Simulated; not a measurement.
Excited configurations of Hs IV: one electron is placed in a higher orbital outside [Rn] 5f14 6d4. The ground configuration is [Rn] 5f14 6d4 7s1. Calculated with a radial shooting solver on a logarithmic mesh with Libxc functionals: scalar-relativistic Kohn-Sham, PBE, spin-polarised, spherical densities, finite nucleus; open shells are filled with parallel spins first (spin-orbit coupling, left out, can overturn this in heavy ions); Fermi nuclear charge, rms radius 5.97 fm (estimated from 0.836 A^(1/3) + 0.57 fm). Excitation = E - E(ground); binding = E(ion) - E, where the ion is the core of charge +4; n* = 4/sqrt(2 binding) in atomic units, and the quantum defect is n - n*.

outer orbital  excitation (eV)  binding (eV)  quantum defect  <r> (bohr)
6f                      23.426        15.639           2.269       3.700
7p                      12.000        27.065           4.164       3.025
7d                      21.924        17.142           3.436       4.291
7f                      28.956        10.109           2.360       6.862

The Delta-SCF ionisation energy is 39.065 eV (NIST Atomic Spectra Database: 37.7 eV, semi-empirical). Self-interaction in the functional shifts the binding energies and quantum defects, so they are the method's values and not measured ones. Open shells are spherical and high-spin; term and fine-structure splittings are not resolved. Spin-orbit splitting is averaged out at the scalar-relativistic level.

Cost: 6 timed runs behind this took 0.38 to 0.42 s of wall time each (median 0.4 s), on one thread (processor not recorded).
